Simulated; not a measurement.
Reaction (formal exchange of groups at a C–C bond): `C#C[CH](Cl)[SnH3]` + `O[CH2][GeH3]` → `C#C[CH](O)[GeH3]` + `Cl[CH2][SnH3]`

Computed with an electronic-structure code on PBE0-D4/def2-TZVP structures; ΔE is electronic, products minus reactants. CCSD(T)/CBS adds triple-zeta CCSD(T) − MP2 to the extrapolated MP2 energy (def2 sets, frozen cores). DFT in def2-TZVPP. def2 core potentials past Kr. For Ge, Sn outer-core shells are correlated without core-valence functions, which leaves a few kJ/mol of doubt a bond. Scalar relativity is left out up to krypton. Each species was taken in one conformer, which may not be the lowest.

Is it downhill or uphill in electronic energy at CCSD(T)/CBS, and by how much? (Estimate.)

The calculation gave: Downhill: ΔE = -1.4 kcal/mol.

What do these levels give: PBE-D4, PBE0-D4, ωB97M-V, SCS-MP2/def2-TZVPP, HF/def2-QZVPP, CCSD/CBS(def2)? (An estimate is asked.)

Computed: PBE-D4 -1.6, PBE0-D4 -1.6, ωB97M-V -1.7, SCS-MP2/def2-TZVPP -0.9, HF/def2-QZVPP -1.6, CCSD/CBS(def2) -1.4 kcal/mol.

Largest T1 diagnostic among the species: 0.013.

Wall times of runs on species here (8 to 11 atoms): PBE-D4/def2-TZVPP single point (4 runs), 1.3 to 2.7 s each; CCSD(T)/def2-TZVPP single point (4 runs), 31 s to 4.1 min each. They ran on 2 to 4 threads of various AMD EPYC and Arm Neoverse processors. The hosts were shared, so the times are rough. The program was a development build.
